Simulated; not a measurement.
C₃H₆SeSi, SMILES `CC1=C([SiH3])[Se]1` at its PBE0-D4/def2-TZVP geometry, where that method's forces vanish. Total charge 0; spin multiplicity 1.

```csv
atom,x (Å),y (Å),z (Å)
C1,-1.729,1.071,-0.569
C2,-0.825,-0.065,-0.409
C3,0.283,-0.554,0.002
Si4,1.940,-0.623,0.777
Se5,-0.886,-1.964,-0.891
H6,-1.940,1.232,-1.629
H7,-1.291,1.977,-0.145
H8,-2.680,0.862,-0.074
H9,2.922,-1.078,-0.237
H10,1.900,-1.588,1.902
H11,2.304,0.729,1.273
```

**Question.** For each bond, give half the difference of the two atoms' forces along it (eV/Å; positive pushes the atoms apart) under PBE-D4, r2SCAN-D4, B3LYP-D4, ωB97M-V in def2-TZVPP. (Estimate.)

**Answer.** Computed: 
```json
{"bond": "C1–C2", "length (Å)": "1.461", "PBE-D4": "-0.41", "r2SCAN-D4": "-0.12", "B3LYP-D4": "0.15", "ωB97M-V": "0.44"}
{"bond": "C1–H6", "length (Å)": "1.093", "PBE-D4": "0.14", "r2SCAN-D4": "-0.01", "B3LYP-D4": "-0.05", "ωB97M-V": "-0.12"}
{"bond": "C1–H7", "length (Å)": "1.092", "PBE-D4": "0.12", "r2SCAN-D4": "-0.01", "B3LYP-D4": "-0.05", "ωB97M-V": "-0.10"}
{"bond": "C1–H8", "length (Å)": "1.093", "PBE-D4": "0.14", "r2SCAN-D4": "-0.01", "B3LYP-D4": "-0.05", "ωB97M-V": "-0.12"}
{"bond": "C2–C3", "length (Å)": "1.279", "PBE-D4": "0.84", "r2SCAN-D4": "0.32", "B3LYP-D4": "-0.16", "ωB97M-V": "-0.53"}
{"bond": "C2–Se5", "length (Å)": "1.960", "PBE-D4": "0.39", "r2SCAN-D4": "0.21", "B3LYP-D4": "0.32", "ωB97M-V": "0.00"}
{"bond": "C3–Si4", "length (Å)": "1.830", "PBE-D4": "-0.51", "r2SCAN-D4": "-0.26", "B3LYP-D4": "0.03", "ωB97M-V": "0.37"}
{"bond": "C3–Se5", "length (Å)": "2.038", "PBE-D4": "0.53", "r2SCAN-D4": "0.36", "B3LYP-D4": "0.41", "ωB97M-V": "-0.03"}
{"bond": "Si4–H9", "length (Å)": "1.483", "PBE-D4": "0.11", "r2SCAN-D4": "0.00", "B3LYP-D4": "-0.06", "ωB97M-V": "-0.15"}
{"bond": "Si4–H10", "length (Å)": "1.483", "PBE-D4": "0.11", "r2SCAN-D4": "0.00", "B3LYP-D4": "-0.06", "ωB97M-V": "-0.15"}
{"bond": "Si4–H11", "length (Å)": "1.486", "PBE-D4": "0.08", "r2SCAN-D4": "0.00", "B3LYP-D4": "-0.07", "ωB97M-V": "-0.13"}
```

B3LYP here is the variant with VWN-RPA as its local correlation; programs differ in this.

Wall-clock times of runs on this molecule (11 atoms): PBE-D4/def2-TZVPP single point, 2.1 s; PBE0-D4/def2-TZVPP single point, 3.1 s; r2SCAN-D4/def2-TZVPP single point, 3.7 s; B3LYP-D4/def2-TZVPP single point, 4.8 s; wB97M-V/def2-TZVPP single point, 9.5 s; PBE0-D4/def2-TZVP relaxation, 62 s. They ran on 4 threads of Intel Xeon Platinum 8488C. The hosts were shared, and the program was a development build.
